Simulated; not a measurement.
All-electron atom: the radon ion Rn3.2+ in [Xe] 4f14 5d10 6s(up 1, down 0.8) 6p3 (fractional occupations, a model configuration).

All-electron calculation, scalar-relativistic Kohn-Sham, SCAN, spin-polarised, spherical densities, finite nucleus; open shells are filled with parallel spins first (spin-orbit coupling, left out, can overturn this in heavy ions); meta-GGA in the generalised Kohn-Sham scheme; Fermi nuclear charge, rms radius 5.6915 fm. Program: a radial shooting solver on a logarithmic mesh with Libxc functionals.

Energy parts (Ry):
part                        energy
total                  -47096.8680
kinetic                 53971.4508
electron-nucleus      -117923.1119
Hartree                 17694.9564
exchange-correlation     -840.1632

Orbitals (lengths in bohr, moments of r in powers of bohr; <r^-3> diverges for s and p1/2):
orbital  occ.  eigenvalue (Ry)  <r^-3>
1s up       1        -7254.265       -
1s down     1        -7254.257       -
2s up       1        -1325.488       -
2s down     1        -1325.484       -
2p up       3        -1124.390   35870
2p down     3        -1124.384   35870
3s up       1        -328.0521       -
3s down     1        -328.0472       -
3p up       3        -270.9067    8482
3p down     3        -270.9008    8481
3d up       5        -215.9343   993.8
3d down     5        -215.9277   993.8
4s up       1        -80.67084       -
4s down     1        -80.66434       -
4p up       3        -61.88010    2143
4p down     3        -61.87441    2142
4d up       5        -41.12735   225.6
4d down     5        -41.11875   225.6
4f up       7        -18.59824   47.95
4f down     7        -18.58538   47.97
5s up       1        -17.55592       -
5s down     1        -17.55542       -
5p down     3        -12.08598   441.5
5p up       3        -12.07704   443.3
5d up       5         -5.95119   34.74
5d down     5         -5.92325   35.29
6s up       1         -4.06201       -
6s down   0.8         -3.80258       -
6p up       3         -2.83081   67.34

The highest occupied level is 6p up at -38.515 eV. The electron density at the nucleus is 4.092e+06 e/bohr^3 (large components only). Spin moment in Bohr magnetons: 3.2. The spin density at the nucleus is 101.83 e/bohr^3 (1s -0.86, 2s 0.60, 3s 2.83, 4s 4.40, 5s 16.96, 6s 77.90). The density falls to 0.001 e/bohr^3 at r = 3.71 bohr. Summed over all electrons, <r^2> = 47.22 bohr^2, which gives a Langevin (diamagnetic) susceptibility term of -37.4 x 10^-6 cm^3/mol.

Empty levels of this run are not shown, since the potential may be unsettled where no density lies.

The run behind this needed 0.34 s of wall time on one thread (processor not recorded).
